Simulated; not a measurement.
Values are calculated unless marked as measured or tabulated.
Ge3+, configuration [Ne] 3s2 3p5 3d10 4s2 (not the ground configuration). Code: a radial shooting solver on a logarithmic mesh with Libxc functionals. Model: scalar-relativistic Kohn-Sham, r2SCAN, spin-polarised, spherical densities, finite nucleus; open shells are filled with parallel spins first; meta-GGA in the generalised Kohn-Sham scheme; Fermi nuclear charge, rms radius 4.0742 fm.

Unscreened Slater integrals over Kohn-Sham orbitals (hartree). They are taken over the spin-up orbitals.

integral,value
"F0(4s,4s)",0.50537
"F0(4s,3d)",0.63763
"G2(4s,3d)",0.061966
"F0(4s,3p)",0.64339
"G1(4s,3p)",0.044473
"F0(3d,3d)",1.3306
"F2(3d,3d)",0.63079
"F4(3d,3d)",0.39556
"F0(3d,3p)",1.3672
"F2(3d,3p)",0.65530
"G1(3d,3p)",0.79976
"G3(3d,3p)",0.49255
"F0(3p,3p)",1.4175
"F2(3p,3p)",0.71130

Derived for the open shells (J is the average intra-shell exchange parameter used in DFT+U). 3p: J = F2/5 = 0.1423 hartree.

The calculation behind this needed 0.2 s of wall time on one thread (processor not recorded).
